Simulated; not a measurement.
Polarisability of neutral radium, [Rn] 7s2, at imaginary frequency. All-electron calculation, scalar-relativistic Kohn-Sham, LDA (Slater exchange, VWN5 correlation), spin-unpolarised, spherical densities, finite nucleus; Fermi nuclear charge, rms radius 5.7211 fm. Program: a radial shooting solver on a logarithmic mesh with Libxc functionals. Response by self-consistent Sternheimer equations with the Hartree and adiabatic LDA kernel, the relativistic mass of each level held fixed and spin-orbit coupling left out.

w (hartree)  alpha1(iw) (bohr^3)  alpha2(iw) (bohr^5)
0.00266                    218.2                 6987
0.0143                     214.5                 6827
0.0360                     196.0                 6077
0.0697                     154.2                 4575
0.118                      102.6                 2956
0.186                      62.10                 1750
0.280                      37.33                991.0
0.413                      23.21                548.0
0.605                      14.72                297.5
0.892                      9.134                156.8
1.35                       5.331                77.97
2.12                       2.860                35.07
3.59                       1.351                13.42
6.94                      0.4938                3.913
17.5                      0.1118               0.6592

Static values: alpha1 = 218.4 bohr^3 (32.36 angstrom^3; uncoupled 377.9), alpha2 = 6992 bohr^5, alpha3 = 188500 bohr^7. C6 = 4158, C8 = 619200, triple-dipole C9 = 647000 atomic units. One-pole (London) frequency 4 C6 / (3 alpha1^2) = 0.116 hartree, against 0.126 for minus the highest occupied eigenvalue. Recommended static value: 246 bohr^3 (Schwerdtfeger and Nagle, 2023 table).

The run behind this took 1.2 s on one thread (processor not recorded).
